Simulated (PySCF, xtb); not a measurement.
Se(OMe)(SeH) (CH4OSe2), SMILES CO[Se][SeH].

GFN2-xTB in xtb at its own geometry gives an orbital gap of 3.63 eV and a dipole moment of 2.33 D.

Geometry optimised at ωB97X-D3(BJ)/def2-SVP. Other conformers were not sampled.

### Question
What does ωB97X/def2-TZVP run with PySCF give? (An estimate is asked for; the answer gives what the named calculation found.)

### Answer
gap 9.90 eV (levels -9.13 and 0.77 eV), dipole 1.91 D.
